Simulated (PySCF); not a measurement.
**C4H7CuN2O: core ionisation energies**

Cu(IH)(OMe), C₄H₇CuN₂O (singlet state).
Cartesian coordinates in Å at the PBE0-D3(BJ)/def2-SVP level; atoms count from 1:
```xyz
15
C4H7CuN2O angstrom
Cu    -0.0670   -0.2574   -1.1133
C     -0.0160   -0.3749    0.7544
N      1.0520   -0.2601    1.5789
C      0.7167   -0.3836    2.9094
C     -0.6269   -0.5856    2.9370
N     -1.0366   -0.5748    1.6216
H      1.9866   -0.1029    1.2254
H      1.4416   -0.3192    3.7155
H     -1.3060   -0.7325    3.7716
H     -1.9899   -0.6982    1.3069
O     -0.1266   -0.2344   -2.9046
C     -0.0361    0.8526   -3.7273
H     -0.8894    1.5716   -3.6446
H     -0.0180    0.5487   -4.7998
H      0.8829    1.4746   -3.5871
```

Computed with PySCF 2.14.0, delta-SCF UKS SCAN, pcX-2 on the ionised atom (unc-x2c-TZVPall on a metal), pcseg-1 elsewhere, spin-free X2C. Each binding energy is the total energy of the core-ionised species, with the hole localised on one atom, minus that of the ground state; both are solved self-consistently, so orbital relaxation is included.

**Question.** List the computed XPS lines with their assignment.

**Answer.** 
```csv
atom(s),environment,level,binding energy (eV),2p1/2 (eV),count
Cu1,copper bonded to C and O,Cu 2p3/2,937.25,957.90,1
O11,oxygen bonded to C and Cu,O 1s,534.80,–,1
N3/N6,nitrogen bonded to 2 C and H,N 1s,406.95,–,2
C12,carbon bonded to O and 3 H,C 1s,290.35,–,1
```

**Question.** Express the binding energy of N 1s of N3/N6 in atomic units and per mole.

**Answer.** 406.95 eV = 14.9551 Eh = 39265 kJ/mol.

Topologically equivalent atoms share the value of their first member; where this conformer doesn't relate them by symmetry, their own values could differ. The list is incomplete; no value stands for C 1s of C2, C4, C5 (hole states with ⟨S²⟩ of 1 or more are left out). The unrestricted hole states depart most from a pure doublet (⟨S²⟩ = 0.75; over 0.85 named) for N 1s of N3/N6 (0.92), which makes this value less certain. The 2p values aren't plain energy differences: one relaxed spin-free 2p hole is combined with a matrix within the shell (ground-state 2p orbital-energy differences and spin–orbit coupling). 2p3/2, the mean of its two sublevels, lies a third of the splitting below the shell's mean and 2p1/2 two thirds above it; the statistical areas are 2:1. 2p1/2 minus 2p3/2 (ligand field included): Cu 20.66 eV. Satellites of the metal's 2p lines aren't described. Isolated species at its PBE0-D3(BJ)/def2-SVP geometry, gas phase. Metal 2p energies of this one-determinant scheme are less reliable than its 1s energies.

The PySCF run behind this (15 atoms in its input) needed 4.2 min (wall time) on one thread of Intel Xeon at 2.5 GHz, with a peak memory of 0.91 GiB. The host was shared with other jobs.
